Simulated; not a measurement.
The numbers below are computed, except where a source is named.
Mean orbital radii <r> (bohr) of the hassium ion Hs+, [Rn] 5f14 6d5 7s2, at several levels of relativity; Dirac values are averaged over j with weights 2j + 1. Spin-unpolarised spherical Kohn-Sham, PBE, point nucleus unless stated (finite: rms radius 5.9666 fm), a radial shooting solver on a logarithmic mesh with Libxc functionals. A level marked "c x" has the speed of light scaled by that factor and shares open shells by 2j + 1; other Dirac levels either fill j = l - 1/2 first or share by 2j + 1.

shell       non-rel.  scalar-rel., finite nucleus  Dirac, 2j+1 shares  Dirac, low j first  change of magnitude, last against first (%)
4p            0.2941                       0.2720              0.2683              0.2683                                        -8.79
4d            0.2857                       0.2808              0.2810              0.2810                                        -1.63
4f            0.2646                       0.2679              0.2686              0.2686                                        +1.50
5s            0.5867                       0.4875              0.4868              0.4868                                       -17.04
5p            0.6026                       0.5601              0.5543              0.5543                                        -8.01
5d            0.6419                       0.6368              0.6386              0.6386                                        -0.51
6s             1.266                        1.024               1.024               1.025                                       -19.01
5f            0.7619                       0.8007              0.8049              0.8056                                        +5.73
6p             1.386                        1.289               1.276               1.279                                        -7.76
6d             1.853                        1.955               1.966               1.985                                        +7.13
7s             3.240                        2.603               2.598               2.614                                       -19.31
7p (empty)     3.934                        3.784               3.720               3.752                                        -4.63

Timing: 4 timed runs behind this needed 0.21 to 0.33 s of wall time each, on one thread (processor not recorded).
